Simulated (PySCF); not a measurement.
PySCF input:

```python
from pyscf import gto, scf, dft

mol = gto.M(
    atom='''
    In   -0.00000000   -0.00000000   -0.61884241
    Cl    0.00000000    0.00000000    1.78372224
    ''',
    basis='def2-tzvpd',
    ecp='def2-tzvp',
    charge=0,
    spin=2,
    symmetry='C2v',
    verbose=4,
)

mf = dft.UKS(mol, xc='mn15').density_fit(auxbasis='def2-universal-jkfit')
mf.grids.level = 4
mf.conv_tol = 1e-9
mf.max_cycle = 100
mf.max_memory = 1500
mf.kernel()
if not mf.converged:
    mf = mf.newton()
    mf.kernel(mf.make_rdm1())
mf.analyze()
```

Problem. What final total energy does it print?

Solution. -649.79209 Eh (MN15/def2-TZVPD).
